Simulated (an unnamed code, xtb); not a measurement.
CClGeN: 3 structures ranked

3 gas-phase structures of CClGeN, found in a search over its isomers (lower ones may exist). Each was relaxed with GFN2-xTB; where two conformers were screened, the lower at r2SCAN-D4/def2-SVP is listed:

A. `N#[C][Ge][Cl]`, a singlet
B. a singlet given by its coordinates
C. `N#[C][Ge][Cl]`, a triplet

B (Å):

```json
{"atom": "C", "x (Å)": "-1.8347", "y (Å)": "0.0620", "z (Å)": "0.3189"}
{"atom": "Cl", "x (Å)": "2.0511", "y (Å)": "0.8624", "z (Å)": "-0.2144"}
{"atom": "Ge", "x (Å)": "1.0501", "y (Å)": "-0.9157", "z (Å)": "0.4185"}
{"atom": "N", "x (Å)": "-0.6964", "y (Å)": "-0.2305", "z (Å)": "0.3284"}
```

Close contacts (Å): C1–N4 1.18, Cl2–Ge3 2.14, Ge3–N4 1.88.

Task: Estimate their order in r2SCAN-D4/def2-SVP energy at these geometries, lowest first.

Result: Calculated order at r2SCAN-D4/def2-SVP: A (0.0), B (10.1), C (183.9) kJ/mol.

Energies above the lowest of each column, in kJ/mol; the last columns are at PBE0-D3(BJ)/def2-SVP geometries (a dash: not run or not comparable):

```json
{"structure": "A", "GFN2-xTB": "5.1", "HF/STO-3G": "3.2", "r2SCAN-D4/def2-SVP": "0.0", "PBE0-D3(BJ)/def2-SVP": "0.0", "CCSD(T)/def2-TZVPP": "0.0"}
{"structure": "B", "GFN2-xTB": "0.0", "HF/STO-3G": "0.0", "r2SCAN-D4/def2-SVP": "10.1", "PBE0-D3(BJ)/def2-SVP": "11.7", "CCSD(T)/def2-TZVPP": "14.2"}
{"structure": "C", "GFN2-xTB": "–", "HF/STO-3G": "107.4", "r2SCAN-D4/def2-SVP": "183.9", "PBE0-D3(BJ)/def2-SVP": "194.9", "CCSD(T)/def2-TZVPP": "199.9"}
```

CCSD(T)/def2-TZVPP puts A lowest; GFN2-xTB picks B, HF/STO-3G picks B. GFN2-xTB has no spin polarisation and isn't compared across spin states. Open shells are spin-unrestricted.

Programs: unnamed code, xtb 6.7.1.

Wall times with 4 atoms in the input: unnamed code (15 runs), 0.16 s to 2.5 min each. They ran on one thread of Intel Xeon 6975P-C (Granite Rapids). Each time covers all that its run computed. The hosts were shared, and the unnamed code was a development build.
